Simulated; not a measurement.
Isolated molecules relaxed with PBE0-D4/def2-TZVP; ΔE leaves out vibrations. CBS: MP2 limit from def2 TZ/QZ plus the TZ coupled-cluster correction, frozen cores. This one scheme is used for every species, atoms too. For atomizations the MP2-based limit and the directly extrapolated one differ by several kJ/mol either way, and by 10 to 25 for some Ge, Se and Sn compounds, so smaller differences from it don't rank the levels. DFT in def2-TZVPP. Open shells (•) are unrestricted, without spin–orbit coupling. Spin–orbit coupling would lower the free atoms: a little for C, O. One conformer a species, not always the lowest.

Reaction (atomization): `CCCCCCC=O` → 7 C• + 14 H• + O•

```
         level  ΔE (kJ/mol)
       BLYP-D4       8960.6
  CAM-B3LYP-D4       9033.2
MP2/def2-QZVPP       9022.4
CCSD/CBS(def2)       8869.0
```

Q: What does CCSD(T)/CBS give? (Estimate.)

A: Computed: +8985.9 kJ/mol. The listed levels differ from it by -25.3, 47.3, 36.5, -116.9 kJ/mol.

Largest T1 diagnostic among the species: 0.011.

In def2-TZVPP, CCSD(T) changes the Hartree–Fock value by +2069.1 kJ/mol (the triples alone add +116.9 kJ/mol) and MP2 changes it by +2184.3 kJ/mol; breaking electron pairs costs correlation energy, which Hartree–Fock lacks. From PBE to PBE0 (25 % exact exchange), in def2-TZVPP and without D4, ΔE moves by −121.0 kJ/mol: exact exchange takes away binding that semilocal exchange gives to molecules.

Wall times of runs on species here (22 atoms): BLYP-D4/def2-TZVPP single point, 3.1 s; CAM-B3LYP-D4/def2-TZVPP single point, 3.1 s; PBE0-D4/def2-TZVPP single point, 4.2 s; MP2/def2-QZVPP single point, 14 s; CCSD(T)/def2-TZVPP single point, 32 s; PBE0-D4/def2-TZVP relaxation, 34 s. They ran on one NVIDIA H100 GPU, with 2 threads of AMD EPYC 7R13. The hosts and some GPUs were shared, and the program was a development build.
